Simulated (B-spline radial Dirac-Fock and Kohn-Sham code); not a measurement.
# Magnetic form factor of the 5d shell of Cm²³⁺

System: curium as Cm²³⁺ in the configuration [Xe] 4f14 5d5.

Calculated with a radial B-spline solver, using configuration-average Dirac-Fock orbitals. ⟨j_K⟩ is the integral of the 5d radial density with the spherical Bessel function j_K(4πsr), s = sin θ/λ.

```
s (Å⁻¹)     ⟨j0⟩     ⟨j2⟩    ⟨j4⟩
      0   1.0000   0.0000  0.0000
    0.1   0.9579   0.0167  0.0001
   0.12   0.9398   0.0238  0.0002
   0.14   0.9188   0.0320  0.0004
   0.18   0.8688   0.0512  0.0010
   0.22   0.8095   0.0733  0.0021
   0.27   0.7252   0.1037  0.0045
   0.33   0.6143   0.1412  0.0093
   0.41   0.4615   0.1872  0.0195
    0.5   0.3000   0.2253  0.0365
   0.62   0.1277   0.2443  0.0659
   0.76   0.0077   0.2199  0.1015
   0.93  -0.0341   0.1482  0.1304
   1.15  -0.0002   0.0512  0.1282
   1.41   0.0466  -0.0063  0.0824
```

Radial moments of the shell: ⟨r²⟩ = 0.5821, ⟨r⁴⟩ = 0.4734, ⟨r⁶⟩ = 0.4954 in powers of bohr.
